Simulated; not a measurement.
Results of a calculation; reference values are marked as such.
All-electron atom: Ac45+ in [Kr] 4d8.

Level of theory: Dirac Kohn-Sham, PBE, spin-unpolarised, spherical densities, point nucleus; open shells fill j = l - 1/2 first (a radial shooting solver on a logarithmic mesh with Libxc functionals).

Energy parts (eV):
total: -665666.10
kinetic: 810205.59
electron-nucleus: -1614282.88
Hartree: 148344.96
exchange-correlation: -9933.76

Orbitals (lengths in bohr, moments of r in powers of bohr; r(max) is where P^2 peaks; r(90%) holds 90 % of the orbital's charge):
orbital,occ.,eigenvalue (eV),r(90%),<r^2>,r(max),<r>,small-component weight
1s1/2,2,-108970.4,0.0264,0.0002867,0.008600,0.01432,1.18e-01
2s1/2,2,-21792.24,0.0938,0.004249,0.05100,0.05940,2.77e-02
2p1/2,2,-21062.30,0.0815,0.002950,0.03671,0.04832,2.78e-02
2p3/2,4,-17810.98,0.0945,0.004119,0.04527,0.05814,2.38e-02
3s1/2,2,-6959.723,0.226,0.02707,0.1433,0.1534,9.59e-03
3p1/2,2,-6634.997,0.218,0.02439,0.1330,0.1444,9.52e-03
3p3/2,4,-5878.794,0.241,0.03025,0.1497,0.1614,8.39e-03
3d3/2,4,-5368.038,0.216,0.02275,0.1155,0.1395,8.23e-03
3d5/2,6,-5211.719,0.223,0.02430,0.1200,0.1445,7.95e-03
4s1/2,2,-3052.700,0.447,0.1119,0.3085,0.3150,4.00e-03
4p1/2,2,-2908.539,0.447,0.1099,0.3035,0.3111,3.92e-03
4p3/2,4,-2673.360,0.483,0.1292,0.3313,0.3377,3.54e-03
4d3/2,4,-2448.832,0.476,0.1219,0.3149,0.3262,3.38e-03
4d5/2,4,-2400.939,0.486,0.1273,0.3224,0.3335,3.29e-03

The highest occupied level is 4d5/2 at -2400.9 eV. Summed over all electrons, <r^2> = 2.450 bohr^2, which gives a Langevin (diamagnetic) susceptibility term of -1.94 x 10^-6 cm^3/mol. The density falls to 0.001 e/bohr^3 at r = 0.93 bohr.

The run behind this took 0.14 s (wall time) on one thread (processor not recorded).
